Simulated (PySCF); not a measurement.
CH4F3GaO (SMILES CO.[F][Ga]([F])[F]), singlet, at a GFN2-xTB geometry (such geometries of metal compounds can be far from the true shape); PySCF with HF/6-31G, IEF-PCM(chloroform).

PySCF was given this input:
```python
from pyscf import gto, scf, solvent

mol = gto.M(
    atom='''
Ga    0.197609   -0.019245    0.516793
F     0.851478    1.571093    0.753619
F     1.308018   -1.300755    0.165797
F    -1.330058   -0.503555    1.159763
C    -1.090186   -0.234112   -2.374885
O    -0.414106    0.516013   -1.362996
H    -1.824891    0.401164   -2.874182
H    -1.598894   -1.053647   -1.869191
H    -0.380972   -0.640373   -3.098299
H     0.067889    1.264951   -1.738240
''',
    basis='6-31g',
    charge=0,
    spin=0,
    verbose=4,
)

mf = scf.RHF(mol)
mf = mf.PCM()
mf.with_solvent.method = 'IEF-PCM'
mf.with_solvent.eps = 4.7113
mf.with_solvent.vdw_scale = 1.0
mf.kernel()
```

It wrote (shortened):

```
PySCF version 2.14.0

[INPUT] verbose = 4
[INPUT] num. atoms = 10
[INPUT] num. electrons = 76
[INPUT] charge = 0
[INPUT] spin (= nelec alpha-beta = 2S) = 0
[INPUT] symmetry False subgroup None
[INPUT] Mole.unit = angstrom
[INPUT] Symbol           X                Y                Z      unit          X                Y                Z       unit  Magmom
[INPUT]  1 Ga     0.197609000000  -0.019245000000   0.516793000000 AA    0.373426889749  -0.036367779267   0.976597233092 Bohr   0.0
[INPUT]  2 F      0.851478000000   1.571093000000   0.753619000000 AA    1.609060221092   2.968935486221   1.424133512269 Bohr   0.0
[INPUT]  3 F      1.308018000000  -1.300755000000   0.165797000000 AA    2.471795786001  -2.458070705159   0.313310922275 Bohr   0.0
[INPUT]  4 F     -1.330058000000  -0.503555000000   1.159763000000 AA   -2.513445349787  -0.951581038655   2.191634439404 Bohr   0.0
[INPUT]  5 C     -1.090186000000  -0.234112000000  -2.374885000000 AA   -2.060152964835  -0.442407562474  -4.487882227338 Bohr   0.0
[INPUT]  6 O     -0.414106000000   0.516013000000  -1.362996000000 AA   -0.782546926539   0.975123246715  -2.575689148878 Bohr   0.0
[INPUT]  7 H     -1.824891000000   0.401164000000  -2.874182000000 AA   -3.448544197184   0.758090091035  -5.431416812155 Bohr   0.0
[INPUT]  8 H     -1.598894000000  -1.053647000000  -1.869191000000 AA   -3.021471762210  -1.991104261970  -3.532259064502 Bohr   0.0
[INPUT]  9 H     -0.380972000000  -0.640373000000  -3.098299000000 AA   -0.719932741128  -1.210129587566  -5.854936562014 Bohr   0.0
[INPUT] 10 H      0.067889000000   1.264951000000  -1.738240000000 AA    0.128291616871   2.390410950995  -3.284797538764 Bohr   0.0

nuclear repulsion = 532.64284324723
number of shells = 44
number of NR pGTOs = 216
number of NR cGTOs = 80
basis = 6-31g
ecp = {}

******** <class 'pyscf.solvent._attach_solvent.PCMRHF'> ********
method = PCMRHF
initial guess = minao
damping factor = 0
level_shift factor = 0
DIIS = <class 'pyscf.scf.diis.CDIIS'>
diis_start_cycle = 1
diis_space = 8
diis_damp = 0
SCF conv_tol = 1e-09
SCF conv_tol_grad = None
SCF max_cycles = 50
direct_scf = True
direct_scf_tol = 1e-13
******** <class 'pyscf.solvent.pcm.PCM'> (In testing) ********

WARN: PCM is an experimental feature. It is still in testing.
Features and APIs may be changed in the future.

lebedev_order = 29 (302 grids per sphere)
eps = 4.7113
frozen = False
Set gradient conv threshold to 3.16228e-05
Initial guess from minao.
PCM E_diel = -0.00309516178007672
Solvent Energy = -0.00309516178007672
init E= -2335.88634233395
  HOMO = -0.352748048696452  LUMO = -0.0358473482342947  gap/eV = 8.62331
PCM E_diel = -0.0582665840548108
Solvent Energy = -0.0582665840548108
cycle= 1 E= -2336.28197098946  delta_E= -0.396  |g|= 0.843  |ddm|= 2.88
  HOMO = -0.499002910914301  LUMO = 0.107801430949236  gap/eV = 16.51199
PCM E_diel = -0.0454371820891534
Solvent Energy = -0.0454371820891534
cycle= 2 E= -2336.37692374639  delta_E= -0.095  |g|= 0.495  |ddm|= 0.87
  HOMO = -0.505158572001768  LUMO = 0.0973239435558315  gap/eV = 16.39438
PCM E_diel = -0.0493413391611777
Solvent Energy = -0.0493413391611777
cycle= 3 E= -2336.41400806699  delta_E= -0.0371  |g|= 0.0436  |ddm|= 0.285
  HOMO = -0.499291458674533  LUMO = 0.0994887193176828  gap/eV = 16.29364
PCM E_diel = -0.0491083658619261
Solvent Energy = -0.0491083658619261
cycle= 4 E= -2336.41451738869  delta_E= -0.000509  |g|= 0.015  |ddm|= 0.0533
  HOMO = -0.500097888883455  LUMO = 0.0997981640666796  gap/eV = 16.32400
PCM E_diel = -0.0491098131358986
Solvent Energy = -0.0491098131358986
cycle= 5 E= -2336.41455482494  delta_E= -3.74e-05  |g|= 0.00273  |ddm|= 0.0105
  HOMO = -0.500581947143431  LUMO = 0.099750004497039  gap/eV = 16.33586
PCM E_diel = -0.049112192723653
Solvent Energy = -0.049112192723653
cycle= 6 E= -2336.41455726121  delta_E= -2.44e-06  |g|= 0.000882  |ddm|= 0.00364
  HOMO = -0.500409994604778  LUMO = 0.0997672944393257  gap/eV = 16.33166
PCM E_diel = -0.04910949000021
Solvent Energy = -0.04910949000021
cycle= 7 E= -2336.41455756502  delta_E= -3.04e-07  |g|= 0.000188  |ddm|= 0.00129
  HOMO = -0.500432104183404  LUMO = 0.099772721869424  gap/eV = 16.33241
PCM E_diel = -0.0491060101260357
Solvent Energy = -0.0491060101260357
cycle= 8 E= -2336.41455758841  delta_E= -2.34e-08  |g|= 3.75e-05  |ddm|= 0.000441
  HOMO = -0.500424718517101  LUMO = 0.0997733280363189  gap/eV = 16.33222
PCM E_diel = -0.0491052166982057
Solvent Energy = -0.0491052166982057
cycle= 9 E= -2336.41455758912  delta_E= -7.15e-10  |g|= 1.61e-05  |ddm|= 6.81e-05
  HOMO = -0.500427937663513  LUMO = 0.0997734323221571  gap/eV = 16.33231
PCM E_diel = -0.0491050320585021
Solvent Energy = -0.0491050320585021
Extra cycle  E= -2336.41455758918  delta_E= -6e-11  |g|= 9.71e-06  |ddm|= 1.96e-05
converged SCF energy = -2336.41455758918
```
